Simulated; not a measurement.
Someone proposes this structure and relaxes it. H8OSi3 (intended: SMILES O[SiH2][SiH2][SiH3]), positions of O1 and Si2 exchanged.

```xyz
12

O      1.2974     0.5657     0.7500
Si     2.9496     0.2548     0.4059
Si     0.0090    -0.6448    -0.6136
Si    -2.1342    -0.2243    -0.1534
H      3.0842     0.6049    -0.5107
H      1.0108     1.9942     0.5511
H      1.0083     0.1974     2.1437
H      0.2937    -0.2796    -2.0090
H      0.2852    -2.0744    -0.4094
H     -2.4103    -0.5848     1.2451
H     -2.9919    -1.0167    -1.0469
H     -2.4017     1.2076    -0.3528
```
Charge 0, spin multiplicity 1.

Level of theory: PBE0/def2-TZVP, restricted as run.

After 47 energy evaluations the energy has fallen by 273.0 kcal/mol and it rearranges. Against the start: Newly counted as bonds: O1–H6 (1.47 → 0.98 Å), O1–H7 (1.47 → 0.96 Å), Si2–Si3 (3.24 → 2.39 Å). The end point (C1): minimum.

Final geometry:
Distances (Å): O1–Si2 2.024, O1–H6 0.978, O1–H7 0.963, Si2–Si3 2.385, Si2–H5 1.531, Si3–Si4 2.345, Si3–H8 1.493, Si3–H9 1.493, Si4–H10 1.488, Si4–H11 1.487, Si4–H12 1.515; angles (°): Si2–O1–H6 113.7, Si2–O1–H7 112.2, H6–O1–H7 108.8, O1–Si2–Si3 89.9, O1–Si2–H5 90.0, Si3–Si2–H5 88.6, Si2–Si3–Si4 108.4, Si2–Si3–H8 110.3, Si2–Si3–H9 115.8, Si4–Si3–H8 106.6, Si4–Si3–H9 108.1, H8–Si3–H9 107.2, Si3–Si4–H10 118.0, Si3–Si4–H11 111.9, Si3–Si4–H12 108.4, H10–Si4–H11 109.3, H10–Si4–H12 103.7, H11–Si4–H12 104.3.

Another start of this set ends 52.0 kcal/mol lower at this level (the intended structure, SMILES O[SiH2][SiH2][SiH3]; C1). Bonds are judged by distance (1.2 times the sum of covalent radii, 1.32 for bridging hydrogen, 1.5 where pieces are held stiffly; atoms across a flat four-ring of two O, N, S or halogen bridges, and doubly bridged s-block atoms, are not joined).
